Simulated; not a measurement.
Reactions of CH$_{5}$FSSiSn, SMILES `F[SiH2][SnH]1[CH2][S]1`.

Gas-phase electronic energies from the program, PBE0-D4/def2-TZVP geometries. CCSD(T)/CBS adds triple-zeta CCSD(T) − MP2 to the extrapolated MP2 energy (def2 sets, frozen cores). This one scheme is used for every species. Functionals use def2-TZVPP. Elements past krypton have def2 core potentials. For Ge, Sn outer-core shells are correlated without core-valence functions, which leaves a few kJ/mol of doubt a bond. Scalar relativity is left out up to krypton. One conformer a species, not always the lowest.

| reaction | CCSD(T)/CBS(def2) (kJ/mol) |
| --- | --- |
| `F[SiH2][SnH]1[CH2][S]1` + `[CH3][AlH][OH]` → `[OH][SnH]1[CH2][S]1` + `[CH3][AlH][SiH2]F` | ? |
| `F[SiH2][SnH]1[CH2][S]1` + H–F → `F[SiH2]F` + `[CH2]1[S][SnH2]1` | -118 |
| `F[SiH2][SnH]1[CH2][S]1` + `NBO` → `NBO[SiH2]F` + `[CH2]1[S][SnH2]1` | -83 |
| `F[SiH2][SnH]1[CH2][S]1` + `BCS` → `BCS[SiH2]F` + `[CH2]1[S][SnH2]1` | -37 |
| `F[SiH2][SnH]1[CH2][S]1` + `NC(F)S` → `F[SiH2]C(F)S` + `[NH2][SnH]1[CH2][S]1` | 4 |
| `F[SiH2][SnH]1[CH2][S]1` + `O[SiH2]F` → `F[SiH2]O[SiH2]F` + `[CH2]1[S][SnH2]1` | -96 |
| `F[SiH2][SnH]1[CH2][S]1` + `N[SiH](O)O` → `O[SiH](O)N[SiH2]F` + `[CH2]1[S][SnH2]1` | -48 |
| `F[SiH2][SnH]1[CH2][S]1` + `C[NH][GeH3]` → `C[N]([GeH3])[SiH2]F` + `[CH2]1[S][SnH2]1` | ? |
| `F[SiH2][SnH]1[CH2][S]1` + `BCBN` → `BCB[SiH2]F` + `[NH2][SnH]1[CH2][S]1` | ? |

Q: Fill in the missing values. (An estimate is asked.)

A: The calculation gave: `F[SiH2][SnH]1[CH2][S]1` + `[CH3][AlH][OH]` → `[OH][SnH]1[CH2][S]1` + `[CH3][AlH][SiH2]F`: +170.9 kJ/mol; `F[SiH2][SnH]1[CH2][S]1` + `C[NH][GeH3]` → `C[N]([GeH3])[SiH2]F` + `[CH2]1[S][SnH2]1`: -54.0 kJ/mol; `F[SiH2][SnH]1[CH2][S]1` + `BCBN` → `BCB[SiH2]F` + `[NH2][SnH]1[CH2][S]1`: +197.1 kJ/mol.

Largest T1 diagnostic: 0.014, for `[OH][SnH]1[CH2][S]1`.

Wall-clock times of runs on species here (2 to 13 atoms): PBE0-D4/def2-TZVPP single point (22 runs), 0.15 to 14 s each on 2 to 4 threads, plus one NVIDIA H100 GPU for 2 of the runs; PBE0-D4/def2-TZVP vibrational analysis (18 runs), 1.2 s to 3.3 min each on 2 to 4 threads, plus one NVIDIA H100 GPU for one of the runs. They ran on various AMD EPYC, Arm Neoverse and Intel Xeon processors (where recorded). Some hosts and some GPUs were shared with other jobs. The program was a development build.
